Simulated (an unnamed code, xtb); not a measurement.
Molecule: C$_{3}$H$_{9}$FSi, net charge 0, singlet state. SMILES: [Si](F)(C)(C)C

Atoms: C1, Si2, C3, C4, F5, H6, H7, H8, H9, H10, H11, H12, H13, H14. Bonds: C1-Si2, C1-H6, C1-H7, C1-H8, Si2-C3, Si2-C4, Si2-F5, C3-H9, C3-H10, C3-H11, C4-H12, C4-H13, C4-H14.

Optimised bond lengths (Å) and angles (degrees) at several levels: GFN-FF with xtb; GFN1-xTB with xtb; SVWN5/def2-TZVP with the unnamed code.

```csv
coordinate,GFN-FF,GFN1-xTB,SVWN5/def2-TZVP
C1-Si2,1.869,1.911,1.847
C1-H6,1.086,1.094,1.102
C1-H7,1.086,1.096,1.102
Si2-C3,1.869,1.911,1.847
Si2-F5,1.609,1.594,1.612
Si2-C1-H6,110.4,113.8,110.9
Si2-C1-H7,109.8,112.1,111.1
```
